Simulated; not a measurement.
Reactions of `CCO[SiH2]Cl`.

Calculated with an electronic-structure code (gas phase, PBE0-D4/def2-TZVP geometries, no zero-point term in ΔE). CBS: MP2 limit from def2 TZ/QZ plus the TZ coupled-cluster correction, frozen cores. This one scheme is used for every species. DFT in def2-TZVPP. For Br outer-core shells are correlated without core-valence functions, which leaves a few kJ/mol of doubt a bond. Scalar relativity is left out up to krypton. Each species was taken in one conformer, which may not be the lowest.

| reaction | HF/CBS(def2) (kcal/mol) | ωB97M-V (kcal/mol) | B2PLYP (kcal/mol) | CCSD(T)/CBS(def2) (kcal/mol) |
| --- | --- | --- | --- | --- |
| `CCO[SiH2]Cl` + `C[SiH2]N` → `C[SiH2]N[SiH2]Cl` + `CCO` | 9.7 | 7.5 | 8.4 | 7.3 |
| `CCO[SiH2]Cl` + `BBr` → `Cl[SiH2]BBr` + `CCO` | 34.8 | 30.5 | 30.8 | 29.6 |
| `CCO[SiH2]Cl` + `CO[SiH2]N` → `CO[SiH2]N[SiH2]Cl` + `CCO` | 10.7 | 8.3 | 9.4 | 8.2 |
| `CCO[SiH2]Cl` + `OC(F)F` → `COC(F)F` + `CO[SiH2]Cl` | 13.6 | 15.6 | 15.1 | 16.0 |
| `CCO[SiH2]Cl` + `B[C](=C)[AlH2]` → `B[C](=C)[AlH][CH3]` + `CO[SiH2]Cl` | -5.4 | -7.8 | -7.7 | -7.5 |
| `CCO[SiH2]Cl` + `S[SiH](Cl)Cl` → `Cl[SiH2]S[SiH](Cl)Cl` + `CCO` | 16.4 | 10.4 | 12.2 | 10.1 |
| `CCO[SiH2]Cl` + `N[Si](O)(O)F` → `O[Si](O)(F)N[SiH2]Cl` + `CCO` | 11.1 | 8.9 | 10.0 | 9.1 |

Largest T1 diagnostic: 0.012, for `OC(F)F`.

Wall-clock times of runs on species here: PBE0-D4/def2-TZVP vibrational analysis (12 runs), 18 s to 5.1 min each. They ran on 2 to 4 threads of various AMD EPYC, Arm Neoverse and Intel Xeon processors (where recorded), plus one NVIDIA H100 GPU for one of the runs. Some shared hosts and GPUs; development build.
